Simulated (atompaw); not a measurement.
## Plane-wave convergence, PAW (atompaw) potential for tin

- Element: tin
- Generator: atompaw 4.2.0.5
- Type: PAW
- Functional: PBE
- Relativity: scalar-relativistic
- Frozen core: [Kr] 4d10
- Valence charge: 4
- Reference configuration: 5s2 5p2
- Partial waves: 5s (bound); 5s channel at 4.15 Ry; 5p (bound); 5p channel at 0.45 Ry; 5d channel at 0.25 Ry
- Local potential: bessel scheme, radius 2.00 bohr
- Core correction: smooth core density matched at 2.40 bohr
- Augmentation charge: sinc compensation charge, radius 2.20 bohr; PAW radius 2.95 bohr; waves and projectors: bloechl

The pseudo-atom Hamiltonian at the reference potential is diagonalised in spherical Bessel functions j_l(qr) that vanish at 20 bohr, with q² up to the cutoff. All-electron valence levels (Ry): 5s -0.7754, 5p -0.2715.

How do the lowest levels (Ry) of each channel move with the cutoff, and are there ghosts?

```
cutoff (Ry)     s #1     p #1    p #2    d #1    f #1    f #2  Σ f·Δε (mRy)
          8  -0.7749  -0.2715  0.0223  0.0461  0.1045  0.2236           1.0
         10  -0.7752  -0.2715  0.0223  0.0461  0.1045  0.2236           0.4
         12  -0.7753  -0.2715  0.0223  0.0461  0.1045  0.2236           0.2
         15  -0.7753  -0.2715  0.0223  0.0461  0.1045  0.2236           0.1
        400  -0.7754  -0.2715  0.0223  0.0461  0.1045  0.2236           0.0
```

Result: no extra level below or beside the all-electron valence levels (s, p, d, f tested); 10 mRy is reached at 6 Ry and 1 mRy at 10 Ry.

Time and hardware: the atompaw run behind this took 3.7 s on one thread (processor not recorded).
